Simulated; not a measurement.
The same ligand exchange along the group B, Al, Ga, In.

Calculated with an electronic-structure code (gas phase, PBE0-D4/def2-TZVP geometries, no zero-point term in ΔE). CCSD(T)/CBS adds triple-zeta CCSD(T) − MP2 to the extrapolated MP2 energy (def2 sets, frozen cores). This one scheme is used for every species. Double bonds are as drawn, so ΔE can hold a change between cis and trans. Functionals use def2-TZVPP. def2 core potentials past Kr. For Ga, In outer-core shells are correlated without core-valence functions, which leaves a few kJ/mol of doubt a bond. Scalar relativity is left out up to krypton. One conformer a species, not always the lowest.

| reaction | HF/CBS(def2) (kJ/mol) | revPBE-D4 (kJ/mol) | LDA (SPW92) (kJ/mol) | CCSD(T)/CBS(def2) (kJ/mol) |
| --- | --- | --- | --- | --- |
| `[SiH3]B(Cl)Cl` + `N=CF` → `F/C=N/[SiH3]` + `ClBCl` | -84 | -51 | -52 | -63 |
| `[SiH3][Al]([Cl])[Cl]` + `N=CF` → `F/C=N/[SiH3]` + `[Cl][AlH][Cl]` | -53 | -22 | -23 | -35 |
| `[SiH3][Ga]([Cl])[Cl]` + `N=CF` → `F/C=N/[SiH3]` + `[Cl][GaH][Cl]` | -37 | -6 | -10 | -16 |
| `[SiH3][In]([Cl])[Cl]` + `N=CF` → `F/C=N/[SiH3]` + `[Cl][InH][Cl]` | -20 | 6 | 3 | -1 |

Largest T1 diagnostic: 0.014, for `F/C=N/[SiH3]`.

Wall times of runs on species here: PBE0-D4/def2-TZVP vibrational analysis (10 runs), 11 s to 3.5 min each. They ran on 2 to 4 threads of various AMD EPYC and Arm Neoverse processors (where recorded), plus one NVIDIA H100 GPU for one of the runs. Some shared hosts and GPUs; development build.
